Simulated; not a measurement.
A set of 12 reactions (ligand exchange), with CCSD(T)/CBS values in kJ/mol:

```tsv
reaction	ΔE
`S/C=[CH]\[GeH3]` + `OBF` → `FB[O][GeH3]` + `C=CS`	-33.2
`C[CH](C)[Ge][Cl]` + NH₃ → `C[CH](C)[Ge][NH2]` + HCl	56.7
`[SiH3][GeH2][SiH2]Cl` + CH₃NH₂ → `C[NH][GeH2][SiH3]` + `[SiH3]Cl`	27.8
`F[SiH]([SiH3])I` + `OB(O)O[SiH3]` → `OB(O[SiH3])O[SiH3]` + `F[SiH2]I`	-88.8
`FC(S)NP` + `N[SiH2]CF` → `FC[SiH2]NP` + `NC(F)S`	4.6
`[SiH3][SiH2]B[SeH]` + CH₃NH₂ → `CN[SiH2][SiH3]` + `B[SeH]`	-38.2
`CCBCF` + `N[SiH3]` → `CCBN[SiH3]` + `CF`	-130.7
`COB(C)[SiH3]` + NH₃ → `COB(C)N` + SiH₄	-127.1
`CCBCF` + HCl → `FCBCl` + `CC`	-89.9
`F[Si](Cl)(Cl)[SiH2]Cl` + CH₃SH → `CS[Si](F)(Cl)Cl` + `[SiH3]Cl`	-71.4
`O[SiH](S)P[SiH3]` + `NCS` → `NCS[SiH3]` + `O[SiH](P)S`	-22.1
`[CH3][InH][C]#CS` + `C=C=CO` → `C=C=C[O][InH][CH3]` + `C#CS`	-27.2
```

Isolated molecules relaxed with PBE0-D4/def2-TZVP; ΔE leaves out vibrations. CBS: MP2 limit from def2 TZ/QZ plus the TZ coupled-cluster correction, frozen cores. This one scheme is used for every species. DFT in def2-TZVPP. B3LYP here is the variant with VWN-RPA as its local correlation; programs differ in this. Elements past krypton have def2 core potentials. For Ge, I, In, Se outer-core shells are correlated without core-valence functions, which leaves a few kJ/mol of doubt a bond. Scalar relativity is left out up to krypton. Each species was taken in one conformer, which may not be the lowest.

Q: Give the mean, mean absolute and largest difference (level minus CCSD(T)/CBS, kJ/mol) for: r2SCAN-D4, B3LYP-D4, ωB97M-V, r2SCAN, PBE0, B3LYP, HF/def2-TZVPP, MP2/def2-TZVPP, SCS-MP2/def2-TZVPP, CCSD(T)/def2-TZVPP, HF/def2-QZVPP, MP2/def2-QZVPP, HF/CBS(def2), CCSD/CBS(def2). (Best estimate.)

A: Computed: 
```tsv
level	mean	mean absolute	largest
r2SCAN-D4	1.5	2.8	6.9
B3LYP-D4	0.4	3.0	7.1
ωB97M-V	-0.3	3.4	9.2
r2SCAN	1.4	3.4	7.2
PBE0	5.8	6.6	18.0
B3LYP	0.0	5.9	16.5
HF/def2-TZVPP	-7.8	14.5	26.9
MP2/def2-TZVPP	-3.5	4.9	-9.0
SCS-MP2/def2-TZVPP	-5.0	6.8	-13.0
CCSD(T)/def2-TZVPP	-0.7	2.8	10.6
HF/def2-QZVPP	-8.4	14.9	-28.7
MP2/def2-QZVPP	-3.3	3.8	-9.5
HF/CBS(def2)	-8.5	14.9	-29.0
CCSD/CBS(def2)	-0.5	2.1	4.4
```

The largest T1 diagnostic in the set is 0.015, for `C=C=C[O][InH][CH3]` (customary mark 0.02).

CCSD(T)/CBS is a level of theory with its own doubt, and the functionals carry their triple-zeta basis error, so these figures describe this set and don't rank the functionals.

Wall-clock times of runs on species here (2 to 15 atoms): PBE0-D4/def2-TZVPP single point (43 runs), 0.2 to 8.1 s each on 2 to 8 threads, plus one NVIDIA H100 GPU for one of the runs; B97M-V/def2-TZVPP single point (40 runs), 0.7 to 16 s each on 2 to 8 threads, plus one NVIDIA H100 GPU for one of the runs; PBE0-D4/def2-TZVP relaxation (43 runs), 0.65 s to 4.2 min each on 2 to 8 threads, plus one NVIDIA H100 GPU for one of the runs; PBE0-D4/def2-TZVP vibrational analysis (40 runs), 1.5 s to 4.1 min each on 2 to 8 threads, plus one NVIDIA H100 GPU for one of the runs. They ran on various AMD EPYC, Arm Neoverse and Intel Xeon processors (where recorded). Some hosts and some GPUs were shared, so the times are rough. The program was a development build.
